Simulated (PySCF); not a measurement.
## Spectroscopy problems

One conformer, averaged over atoms made equivalent by symmetry, fast rotation or ring inversion, isolated molecule, no relativistic terms. Geometry from GFN2-xTB; σ from GIAO-PBE0/pcSseg-1; PySCF.

Shifts are taken against calculated references (same method and geometry level): ¹H (σref 31.72), ¹³C (σref 186.93) against TMS. Where no couplings were computed, multiplicities follow the n + 1 count of equivalent neighbours, and m marks all less simple cases (inequivalent or close neighbours, rings, F or P nearby). Shifts are as computed. Against solution values, carbons near 30 ppm lie about +3 ppm off and those near 130 ppm about +5 ppm; carbons on Cl a further +6 ppm. Of 1211 compounds with measured shifts, 218 miss one by over three times the rms of a fit or turn the order of signals round; such compounds aren't used in these exercises. Carbons bonded to Cl come out too deshielded.

Question: C₆H₈O₂. ¹H NMR (400 MHz, computed): δ 7.98 (m, 1H), 7.56 (m, 1H), 6.02 (d, 1H), 5.11 (m, 1H), 4.83 (m, 1H), 2.13 (d, 3H). ¹³C{¹H} NMR (computed): δ 168.2, 158.9, 149.5, 128.4, 101.4, 22.5. Identify the compound.

Answer: `C=COC(=O)/C=C/C`. Rings plus π bonds: 3 (no ring in the answer). 6 carbon signals for 6 carbons: no two carbons are equivalent. Carbon types of the structure: 1 × C, 3 × CH, 1 × CH2, 1 × CH3, which accounts for all hydrogens. δC 168.2: ester carbonyl carbon; it is a carbonyl in resonance with an O or N lone pair, the region of acids, esters and amides. δC 158.9: β carbon of a C=C–C=O unit; conjugation with the carbonyl draws π density from the β position. δC 149.5: alkene carbon bearing oxygen; an sp2 carbon further deshielded by the attached heteroatom. δC 128.4: α carbon of a C=C–C=O unit; an sp2 carbon of a C=C bond.

This is the structure that produced the data.

Question: C₇H₆Cl₂OSi. ¹H NMR (600 MHz, computed): δ 8.77 (s, 1H), 8.14 (d, 1H), 7.90 (d, 1H), 4.62 (s, 3H). ¹³C{¹H} NMR (computed): δ 182.3 (C), 148.9 (C), 147.9 (C), 143.9 (CH), 141.6 (C), 141.3 (CH), 141.1 (CH). Give a structure.

Answer: SMILES O=C(Cl)c1cc(Cl)ccc1[SiH3]. The formula gives 5 degrees of unsaturation (1 ring in the answer). 7 carbon signals for 7 carbons: no two carbons are equivalent. Carbon types of the structure: 4 × C, 3 × CH, leaving 3 H on heteroatoms. δC 182.3: carbonyl carbon. δC 147.9, 141.6: substituted aromatic carbon. δC 143.9, 141.3, 141.1: aromatic CH. δH 8.77, 8.14, 7.90: hydrogen on an aromatic CH.

The data come from this structure; uniqueness wasn't tested.

Question: C₁₀H₆O. ¹H NMR (300 MHz, computed): δ 8.00 (s, 1H), 7.95 (m, 1H), 7.83 (m, 1H), 7.81 (m, 1H), 7.03 (m, 1H), 2.81 (s, 1H). ¹³C{¹H} NMR (computed): δ 160.3 (C), 152.3 (CH), 134.7 (C), 134.1 (CH), 125.9 (CH), 122.4 (CH), 121.6 (C), 113.5 (CH), 89.8 (C), 86.5 (CH). Give a structure.

Answer: SMILES C#Cc1ccc2ccoc2c1. Rings plus π bonds: 8 (2 rings in the answer). 10 carbon signals for 10 carbons: no two carbons are equivalent. Carbon types of the structure: 4 × C, 6 × CH, which accounts for all hydrogens. δC 160.3, 134.7: ring-fusion aromatic carbon. δC 134.1, 125.9, 122.4, 113.5: aromatic CH. δC 89.8: alkyne carbon; sp carbons lie upfield of alkene carbons because the cylindrical π system leaves one tensor component strongly shielded. δC 86.5: terminal alkyne carbon; the triple bond shields along its axis, which puts it between sp3 and sp2 carbons.

The shifts were computed for this structure.

Timing: 3 timed runs behind this (PBE0/pcSseg-1 NMR shielding; inputs of 16 to 17 atoms) took 21 s to 1.8 min of wall time each, on one thread of Arm Neoverse V1 (where recorded). Some hosts were shared with other jobs.
